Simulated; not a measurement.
The hassium ion Hs6+, configuration [Xe] 4f14 5d10 5f14 6p6 6d2 7p2 (not the ground configuration). All-electron calculation, scalar-relativistic Kohn-Sham, XLYP, spin-polarised, spherical densities, finite nucleus; open shells are filled with parallel spins first (spin-orbit coupling, left out, can overturn this in heavy ions); Fermi nuclear charge, rms radius 5.97 fm (estimated from 0.836 A^(1/3) + 0.57 fm). Program: a radial shooting solver on a logarithmic mesh with Libxc functionals.

Local quantities along the radius. ELF = 1/(1 + alpha^2) is the electron localisation function; alpha = (tau - tau_W)/tau_unif compares the Pauli kinetic energy density with that of the uniform gas (summed over spins); -r V(r) is the screened charge that the Kohn-Sham potential of spin up presents (atomic units). tau is taken from the large components.

r (bohr),ELF,alpha,-r V(r)
0.0005414,1.000,0.01235,107.6
0.0007396,1.000,0.01491,107.4
0.001002,1.000,0.01851,107.2
0.001369,0.999,0.02409,106.9
0.001856,0.999,0.03283,106.4
0.002536,0.998,0.04833,105.9
0.003436,0.994,0.07682,105.1
0.004695,0.981,0.1379,104.1
0.006362,0.930,0.2746,102.8
0.008692,0.732,0.6051,101.1
0.01178,0.422,1.171,99.02
0.01597,0.346,1.375,96.35
0.02181,0.564,0.8793,92.96
0.02956,0.746,0.5838,88.88
0.04038,0.656,0.7241,83.77
0.05473,0.368,1.310,77.83
0.07477,0.499,1.002,70.83
0.1013,0.696,0.6602,63.14
0.1384,0.417,1.183,54.52
0.1876,0.463,1.078,45.82
0.2563,0.708,0.6430,37.06
0.3474,0.367,1.314,29.21
0.4746,0.496,1.008,22.14
0.6432,0.636,0.7568,16.29
0.8787,0.418,1.180,11.94
1.191,0.445,1.118,9.411
1.627,0.269,1.650,7.919
2.205,0.273,1.632,7.240
3.012,0.533,0.9368,6.790
4.082,0.170,2.212,6.471
5.577,0.002,21.86,6.191

On this mesh the ELF has minima near r = 0.014, 0.064, 0.16, 0.40, 1.0, 1.9 bohr, which separate the shells, and maxima near 0.030 (0.75), 0.10 (0.70), 0.26 (0.71), 0.55 (0.65), 1.2 (0.44), 3.0 (0.53).

Run time: the run behind this needed 0.44 s of wall time on one thread (processor not recorded).
